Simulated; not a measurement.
A set of 12 reactions (ligand exchange), with CCSD(T)/CBS values in kJ/mol:

```tsv
reaction	ΔE
`F[SiH2]OC[SeH]` + H₂Se → `[SeH][SeH]` + `CO[SiH2]F`	-37.8
`[CH3][Zn][CH]=N` + `[SiH3]N[SiH3]` → `[CH3][Zn][N]([SiH3])[SiH3]` + `C=N`	-80.5
`CN[SiH2][GaH2]` + `C=N` → `C=[N][GaH2]` + `CN[SiH3]`	-19.0
`F[SiH](Cl)[NH][GeH2][Cl]` + CH₃NH₂ → `C[NH][GeH2][Cl]` + `N[SiH](F)Cl`	2.3
`PP` + `[NH2][ZnH]` → `P[NH][ZnH]` + PH₃	15.4
`B[SiH2][SiH](C)F` + HCl → `C[SiH](F)[SiH2]Cl` + BH₃	-98.5
`[NH2][Mg][OH]` + H–F → `[NH2][Mg][F]` + H₂O	-60.0
`F[SiH](Cl)C#[C][GeH3]` + `CO[SiH2]N` → `CO[SiH2][NH][GeH3]` + `C#C[SiH](F)Cl`	11.9
`S[SiH](Cl)[O][GaH2]` + `F[SiH2]N[SiH3]` → `F[SiH2][N]([SiH3])[GaH2]` + `O[SiH](S)Cl`	26.7
`[CH3][AlH][SnH2][SiH3]` + HCl → `[SiH3][SnH2][Cl]` + `[CH3][AlH2]`	-39.3
`[CH3][Zn][CH]=N` + `C[Si](C)(C)O` → `[CH3][Zn][O][Si](C)(C)C` + `C=N`	-102.1
`NBOC[SiH2]F` + HCl → `NBCl` + `OC[SiH2]F`	28.7
```

Calculated with an electronic-structure code (gas phase, PBE0-D4/def2-TZVP geometries, no zero-point term in ΔE). CCSD(T)/CBS adds triple-zeta CCSD(T) − MP2 to the extrapolated MP2 energy (def2 sets, frozen cores). This one scheme is used for every species. DFT in def2-TZVPP. B3LYP here is the variant with VWN-RPA as its local correlation; programs differ in this. def2 core potentials past Kr. For Ga, Ge, Mg, Se, Sn outer-core shells are correlated without core-valence functions, which leaves a few kJ/mol of doubt a bond. Scalar relativity is left out up to krypton. Each species was taken in one conformer, which may not be the lowest.

(1) Give the mean, mean absolute and largest difference (level minus CCSD(T)/CBS, kJ/mol) for: PBE-D4, PBE0-D4, ωB97X-V, ωB97M-V, B2PLYP, PBE, r2SCAN, B3LYP, CCSD(T)/def2-TZVPP, MP2/def2-QZVPP, SCS-MP2/def2-QZVPP, HF/CBS(def2), MP2/CBS(def2), CCSD/CBS(def2). (Best estimate.)

The largest T1 diagnostic in the set is 0.017, for `C=[N][GaH2]` (customary mark 0.02).

CCSD(T)/CBS is a level of theory with its own doubt, and the functionals carry their triple-zeta basis error, so these figures describe this set and don't rank the functionals.

Answers

(1) The program gave:
| level | mean | mean absolute | largest |
| --- | --- | --- | --- |
| PBE-D4 | 4.9 | 8.3 | 18.3 |
| PBE0-D4 | 3.2 | 5.7 | 12.1 |
| ωB97X-V | -0.5 | 3.7 | -8.8 |
| ωB97M-V | 0.1 | 3.7 | 9.0 |
| B2PLYP | -1.1 | 4.8 | 8.6 |
| PBE | 4.9 | 10.1 | 21.1 |
| r2SCAN | 0.9 | 5.0 | 8.8 |
| B3LYP | -0.1 | 7.2 | 16.1 |
| CCSD(T)/def2-TZVPP | 1.3 | 2.1 | 4.5 |
| MP2/def2-QZVPP | -2.1 | 2.7 | -9.9 |
| SCS-MP2/def2-QZVPP | -3.3 | 4.2 | -11.7 |
| HF/CBS(def2) | -8.4 | 12.6 | -30.7 |
| MP2/CBS(def2) | -2.2 | 3.1 | -11.6 |
| CCSD/CBS(def2) | -0.7 | 1.5 | -2.7 |

Wall-clock times of runs on species here (2 to 19 atoms): PBE-D4/def2-TZVPP single point (43 runs), 0.2 to 9.6 s each on 2 to 4 threads, plus one NVIDIA H100 GPU for 6 of the runs; wB97X-V/def2-TZVPP single point (43 runs), 0.4 to 20 s each on 2 to 4 threads, plus one NVIDIA H100 GPU for 6 of the runs; CCSD(T)/def2-QZVPP single point (12 runs), 0.75 s to 6.2 min each on 2 threads, plus one NVIDIA H100 GPU for 3 of the runs; PBE0-D4/def2-TZVP vibrational analysis (35 runs), 0.8 s to 2.8 min each on 2 to 4 threads, plus one NVIDIA H100 GPU for 5 of the runs. They ran on various AMD EPYC, Arm Neoverse and Intel Xeon processors (where recorded). Some hosts and some GPUs were shared, and the program was a development build.
